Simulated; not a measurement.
The numbers below are computed, except where a source is named.
Neutral oganesson, 118 electrons, occupied as [Rn] 5f14 6d10 7s2 7p6 (a chosen configuration; the ground configuration is not known).

Code: a radial shooting solver on a logarithmic mesh with Libxc functionals. Model: scalar-relativistic Kohn-Sham, LDA (Slater exchange, Perdew-Zunger correlation), spin-polarised, spherical densities, point nucleus.

Energy parts (eV):
part                       energy
total                 -1482075.21
kinetic                2152015.46
electron-nucleus      -4126974.18
Hartree                 512872.70
exchange-correlation    -19989.19

Orbitals (lengths in bohr, moments of r in powers of bohr; <r^-3> diverges for s and p1/2):
| orbital | occ. | eigenvalue (eV) | <r^-3> | <r> |
|---|---|---|---|---|
| 1s | 2 | -225883.4 | - | 0.008648 |
| 2s | 2 | -47380.46 | - | 0.03657 |
| 2p | 6 | -33514.04 | 151500 | 0.03878 |
| 3s | 2 | -12858.85 | - | 0.09664 |
| 3p | 6 | -9200.566 | 40880 | 0.1093 |
| 3d | 10 | -7336.134 | 3265 | 0.1015 |
| 4s | 2 | -3787.170 | - | 0.2064 |
| 4p | 6 | -2611.800 | 12150 | 0.2388 |
| 4d | 10 | -1904.945 | 921.3 | 0.2471 |
| 4f | 14 | -1278.496 | 216.1 | 0.2331 |
| 5s | 2 | -1050.695 | - | 0.4033 |
| 5p | 6 | -654.2365 | 3635 | 0.4782 |
| 5d | 10 | -390.9462 | 248.1 | 0.5355 |
| 5f | 14 | -154.5743 | 45.69 | 0.6116 |
| 6s | 2 | -226.9263 | - | 0.7951 |
| 6p | 6 | -111.9976 | 846.3 | 1.000 |
| 6d | 10 | -36.1272 | 41.46 | 1.301 |
| 7s | 2 | -28.8745 | - | 1.770 |
| 7p | 6 | -7.2936 | 94.46 | 2.697 |

The highest occupied level is 7p at -7.294 eV. Summed over all electrons, <r^2> = 97.47 bohr^2, which gives a Langevin (diamagnetic) susceptibility term of -77.2 x 10^-6 cm^3/mol.

Time and hardware: the run behind this took 0.36 s on one thread (processor not recorded).
